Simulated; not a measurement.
Reactions of trimethylsilanol.

Isolated molecules relaxed with PBE0-D4/def2-TZVP; ΔE leaves out vibrations. CCSD(T)/CBS is the MP2 limit (def2-TZVPP, def2-QZVPP) plus CCSD(T) − MP2 in def2-TZVPP, frozen cores. This one scheme is used for every species, atoms too. DFT in def2-TZVPP. B3LYP here is the variant with VWN-RPA as its local correlation; programs differ in this. Open shells (•) are unrestricted, without spin–orbit coupling. Spin–orbit coupling would lower the free atoms: a little for C, O, Si. One conformer a species, not always the lowest.

```tsv
reaction	CCSD/CBS(def2) (kJ/mol)	B3LYP-D4 (kJ/mol)	CCSD(T)/CBS(def2) (kJ/mol)
`C[Si](C)(C)O` + H₂O → `C[Si](C)(O)O` + CH₄	-114	-118	-113
`C[Si](C)(C)O` + `[SiH3][NH][AlH][Cl]` → `C[Si](C)(O)[SiH3]` + `C[NH][AlH][Cl]`	150	139	148
`C[Si](C)(C)O` → `C[SiH](C)CO`	223	216	222
`C[Si](C)(C)O` + `C[Si](F)(F)CO` → `C[Si](C)(C)C[Si](C)(F)F` + `OO`	321	304	313
`C[Si](C)(C)O` + H–F → `C[Si](C)(C)F` + H₂O	-53	-53	-51
`C[Si](C)(C)O` → 3 C• + 10 H• + O• + Si•	5719	5769	5781
`C[Si](C)(C)O` → `CC` + `C[Si]O`	237	228	239
`C[Si](C)(C)O` → `CC(C)O[SiH3]`	170	166	172
`C[Si](C)(C)O` → `CCO[SiH2]C`	137	131	139
`C[Si](C)(C)O` → `CC([SiH3])CO`	287	283	286
```

Largest T1 diagnostic: 0.014, for `C[Si]O`.

Wall-clock times of runs on species here: PBE0-D4/def2-TZVP vibrational analysis (13 runs), 0.8 s to 4.2 min each. They ran on 2 to 4 threads of various AMD EPYC and Arm Neoverse processors (where recorded), plus one NVIDIA H100 GPU for one of the runs. Some shared hosts and GPUs; development build.
